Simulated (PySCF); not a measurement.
PySCF job for C5H6O, SMILES C=C[C@H]1C=CO1, TDDFT-PBE/def2-SVPD. Geometry: ωB97X-D3(BJ)/def2-SVP. The structure was generated by enumeration; whether it is a known compound was not checked. Other conformers were not sampled.

```python
import numpy as np
from pyscf import gto, scf, dft, tdscf

mol = gto.M(
    atom='''
    C     1.98251950    0.26398177    0.75253095
    C     1.37538556   -0.05482626   -0.38984511
    C    -0.06908968    0.20580358   -0.67984336
    C    -1.04658476   -0.96030116   -0.62199927
    C    -1.61555027   -0.31188583    0.40176649
    O    -0.79034020    0.79125749    0.44918575
    H     1.43007253    0.75392234    1.55905498
    H     3.04249998    0.04417966    0.90970019
    H     1.92905811   -0.54096700   -1.20293606
    H    -0.19419279    0.85940006   -1.56080485
    H    -1.19304899   -1.88615341   -1.17204924
    H    -2.45174931   -0.41707400    1.09789066
    ''',
    basis='def2-SVPD',
    charge=0,
    spin=0,
    max_memory=1600,
    verbose=4,
)
mf = dft.RKS(mol, xc='pbe').density_fit(auxbasis='def2-universal-jkfit')
mf.grids.level = 3
mf.conv_tol = 1e-9
mf.max_cycle = 100
mf.kernel()
mf.grids = dft.Grids(mol).set(level=1).build(with_non0tab=True)  # coarser grid for the response kernel
td = tdscf.TDDFT(mf)
td.singlet = True
td.nstates = 10
td.conv_tol = 1e-4
td.positive_eig_threshold = 1e-6
td.kernel(x0=td.get_init_guess(mf, 15))
td.analyze()
tt = tdscf.TDA(mf)
tt.singlet = False
tt.nstates = 4
tt.conv_tol = 1e-4
tt.positive_eig_threshold = 1e-6
tt.kernel(x0=tt.get_init_guess(mf, 9))
tt.analyze(verbose=3)
```

It prints:

```
PySCF version 2.14.0

[INPUT] verbose = 4
[INPUT] num. atoms = 12
[INPUT] num. electrons = 44
[INPUT] charge = 0
[INPUT] spin (= nelec alpha-beta = 2S) = 0
[INPUT] symmetry False subgroup None
[INPUT] Mole.unit = angstrom
[INPUT] Symbol           X                Y                Z      unit          X                Y                Z       unit  Magmom
[INPUT]  1 C      1.982519500000   0.263981770000   0.752530950000 AA    3.746418891610   0.498853247178   1.422077395759 Bohr   0.0
[INPUT]  2 C      1.375385560000  -0.054826260000  -0.389845110000 AA    2.599102024082  -0.103606615834  -0.736700488901 Bohr   0.0
[INPUT]  3 C     -0.069089680000   0.205803580000  -0.679843360000 AA   -0.130560573234   0.388912401655  -1.284717758004 Bohr   0.0
[INPUT]  4 C     -1.046584760000  -0.960301160000  -0.621999270000 AA   -1.977758562544  -1.814706189502  -1.175408269979 Bohr   0.0
[INPUT]  5 C     -1.615550270000  -0.311885830000   0.401766490000 AA   -3.052947550767  -0.589378800833   0.759228632128 Bohr   0.0
[INPUT]  6 O     -0.790340200000   0.791257490000   0.449185750000 AA   -1.493526523234   1.495259950111   0.848838046557 Bohr   0.0
[INPUT]  7 H      1.430072530000   0.753922340000   1.559054980000 AA    2.702445419964   1.424706741791   2.946186925339 Bohr   0.0
[INPUT]  8 H      3.042499980000   0.044179660000   0.909700190000 AA    5.749491696195   0.083487457676   1.719084214565 Bohr   0.0
[INPUT]  9 H      1.929058110000  -0.540967000000  -1.202936060000 AA    3.645391506271  -1.022279472428  -2.273219698763 Bohr   0.0
[INPUT] 10 H     -0.194192790000   0.859400060000  -1.560804850000 AA   -0.366971188465   1.624030744835  -2.949493700393 Bohr   0.0
[INPUT] 11 H     -1.193048990000  -1.886153410000  -1.172049240000 AA   -2.254535844289  -3.564313373814  -2.214852068105 Bohr   0.0
[INPUT] 12 H     -2.451749310000  -0.417074000000   1.097890660000 AA   -4.633134721991  -0.788155633677   2.074712662118 Bohr   0.0

nuclear repulsion = 217.993869130144
number of shells = 73
number of NR pGTOs = 243
number of NR cGTOs = 171
basis = def2-SVPD
ecp = {}


[settings echo left out]
init E= -269.361056369999
  HOMO = -0.282711966042086  LUMO = -0.102333593084169  gap/eV = 4.90835
cycle= 1 E= -268.657270774083  delta_E= 0.704  |g|= 0.636  |ddm|= 5.51
  HOMO = -0.0941709440501639  LUMO = 0.012728005128865  gap/eV = 2.90887
cycle= 2 E= -268.349769839693  delta_E= 0.308  |g|= 1.37  |ddm|= 3.38
  HOMO = -0.188556551491015  LUMO = -0.0242835311612839  gap/eV = 4.47010
cycle= 3 E= -268.725576497189  delta_E= -0.376  |g|= 0.326  |ddm|= 2.49
  HOMO = -0.203355609576916  LUMO = -0.040217952426516  gap/eV = 4.43920
cycle= 4 E= -268.748653963171  delta_E= -0.0231  |g|= 0.107  |ddm|= 0.547
  HOMO = -0.202771429578829  LUMO = -0.0408034466735523  gap/eV = 4.40737
cycle= 5 E= -268.750843549362  delta_E= -0.00219  |g|= 0.0576  |ddm|= 0.21
  HOMO = -0.201168151837767  LUMO = -0.0385048548884024  gap/eV = 4.42629
cycle= 6 E= -268.751697233974  delta_E= -0.000854  |g|= 0.0104  |ddm|= 0.0909
  HOMO = -0.200945112315468  LUMO = -0.0385353965226467  gap/eV = 4.41939
cycle= 7 E= -268.751712264949  delta_E= -1.5e-05  |g|= 0.00711  |ddm|= 0.0261
  HOMO = -0.201153410175643  LUMO = -0.0386674098440931  gap/eV = 4.42147
cycle= 8 E= -268.751726375429  delta_E= -1.41e-05  |g|= 0.000739  |ddm|= 0.00976
  HOMO = -0.201167732667131  LUMO = -0.038676377099208  gap/eV = 4.42162
cycle= 9 E= -268.751726501602  delta_E= -1.26e-07  |g|= 0.000195  |ddm|= 0.0024
  HOMO = -0.201173764942892  LUMO = -0.038673549955075  gap/eV = 4.42186
cycle= 10 E= -268.751726510129  delta_E= -8.53e-09  |g|= 5.46e-05  |ddm|= 0.000573
  HOMO = -0.201177815286232  LUMO = -0.0386793294412975  gap/eV = 4.42181
cycle= 11 E= -268.751726510264  delta_E= -1.35e-10  |g|= 5.01e-05  |ddm|= 0.000183
  HOMO = -0.201174991775848  LUMO = -0.0386757980954999  gap/eV = 4.42183
cycle= 12 E= -268.751726510906  delta_E= -6.42e-10  |g|= 4.74e-06  |ddm|= 9.15e-05
  HOMO = -0.201174457869058  LUMO = -0.0386760027071293  gap/eV = 4.42181
Extra cycle  E= -268.751726510866  delta_E= 3.96e-11  |g|= 1.41e-05  |ddm|= 2.81e-05
converged SCF energy = -268.751726510866
tot grids = 45912
Overwritten attributes  positive_eig_threshold  of <class 'pyscf.tdscf.rks.CasidaTDDFT'>


******** <class 'pyscf.tdscf.rks.CasidaTDDFT'> for <class 'pyscf.df.df_jk.DFRKS'> ********
nstates = 10 singlet
deg_eia_thresh = 1.000e-03
wfnsym = None
conv_tol = 0.0001
eigh lindep = 1e-12
eigh level_shift = 0
eigh max_cycle = 100


Excitation energies (eV)
[4.56785299 5.62376015 5.84031173 6.16075945 6.26746756 6.40324182
 6.7040873  6.81986285 6.98524756 7.12350052]

** Singlet excitation energies and oscillator strengths **
Excited State   1:      4.56785 eV    271.43 nm  f=0.0143
      22 -> 23        0.65960
      22 -> 24       -0.23786
Excited State   2:      5.62376 eV    220.46 nm  f=0.0074
      21 -> 23        0.16885
      21 -> 24        0.16020
      22 -> 23        0.13647
      22 -> 24        0.42878
      22 -> 25       -0.48371
Excited State   3:      5.84031 eV    212.29 nm  f=0.0045
      21 -> 23       -0.35660
      21 -> 24       -0.48332
      22 -> 25       -0.36083
Excited State   4:      6.16076 eV    201.25 nm  f=0.0146
      21 -> 24       -0.18528
      22 -> 24        0.23491
      22 -> 25        0.23806
      22 -> 26        0.49671
      22 -> 27       -0.29170
Excited State   5:      6.26747 eV    197.82 nm  f=0.0255
      22 -> 24       -0.13934
      22 -> 26        0.44405
      22 -> 27        0.51805
Excited State   6:      6.40324 eV    193.63 nm  f=0.0475
      21 -> 24       -0.21511
      22 -> 23        0.15341
      22 -> 24        0.35918
      22 -> 25        0.25369
      22 -> 26       -0.22257
      22 -> 27        0.37578
      22 -> 28        0.14163
Excited State   7:      6.70409 eV    184.94 nm  f=0.0206
      22 -> 28       -0.68589
Excited State   8:      6.81986 eV    181.80 nm  f=0.0181
      21 -> 23       -0.14469
      21 -> 25       -0.66985
Excited State   9:      6.98525 eV    177.49 nm  f=0.2016
      18 -> 23       -0.12818
      19 -> 23        0.16139
      20 -> 23       -0.17291
      21 -> 23        0.40687
      21 -> 24       -0.28446
      21 -> 25       -0.18433
      21 -> 26        0.27700
      22 -> 29       -0.17637
Excited State  10:      7.12350 eV    174.05 nm  f=0.0052
      20 -> 23       -0.15415
      21 -> 26        0.11224
      22 -> 29        0.65893

** Transition electric dipole moments (AU) **
state          X           Y           Z        Dip. S.      Osc.
  1         0.3554     -0.0179      0.0387      0.1282      0.0143
  2         0.2074     -0.0643     -0.0816      0.0538      0.0074
  3        -0.1676      0.0212     -0.0518      0.0312      0.0045
  4         0.0144     -0.1804     -0.2529      0.0967      0.0146
  5         0.1727      0.0049      0.3688      0.1659      0.0255
  6         0.2418     -0.4064     -0.2810      0.3026      0.0475
  7         0.0098     -0.3430     -0.0877      0.1254      0.0206
  8        -0.1772      0.1006     -0.2591      0.1086      0.0181
  9         0.8154      0.2725      0.6623      1.1779      0.2016
 10         0.0690      0.0527      0.1485      0.0296      0.0052

** Transition velocity dipole moments (imaginary part, AU) **
state          X           Y           Z        Dip. S.      Osc.
  1         0.0605     -0.0036      0.0079      0.0037      0.0148
  2         0.0428     -0.0125     -0.0150      0.0022      0.0071
  3        -0.0359      0.0021     -0.0084      0.0014      0.0042
  4        -0.0030     -0.0381     -0.0633      0.0055      0.0161
  5         0.0535     -0.0091      0.0960      0.0122      0.0352
  6         0.0614     -0.0989     -0.0604      0.0172      0.0487
  7         0.0033     -0.0897     -0.0154      0.0083      0.0224
  8        -0.0414      0.0341     -0.0692      0.0077      0.0204
  9         0.2073      0.0712      0.1661      0.0756      0.1964
 10         0.0162      0.0135      0.0362      0.0018      0.0045

** Transition magnetic dipole moments (imaginary part, AU) **
state          X           Y           Z
  1         0.0189      0.2671     -0.1849
  2         0.0889      0.2949     -0.7304
  3         0.1451     -0.4479     -0.1755
  4        -0.3797      0.3187     -0.0936
  5         0.1862     -0.2756      0.0671
  6        -0.4473      0.5625     -0.3529
  7        -0.2946      0.3508     -0.1319
  8         0.2053     -0.4950     -0.3671
  9        -0.2277      0.7088     -0.3778
 10        -0.1486     -0.0583     -0.0813
Overwritten attributes  positive_eig_threshold  of <class 'pyscf.tdscf.rks.TDA'>


******** <class 'pyscf.tdscf.rks.TDA'> for <class 'pyscf.df.df_jk.DFRKS'> ********
nstates = 4 triplet
deg_eia_thresh = 1.000e-03
wfnsym = None
conv_tol = 0.0001
eigh lindep = 1e-12
eigh level_shift = 0
eigh max_cycle = 100


Excitation energies (eV)
[3.9370338  4.36098708 4.68891731 5.65414476]

** Triplet excitation energies and oscillator strengths **
Excited State   1:      3.93703 eV    314.92 nm  f=0.0000
Excited State   2:      4.36099 eV    284.30 nm  f=0.0000
Excited State   3:      4.68892 eV    264.42 nm  f=0.0000
Excited State   4:      5.65414 eV    219.28 nm  f=0.0000
```

The calculation finished and met its thresholds.
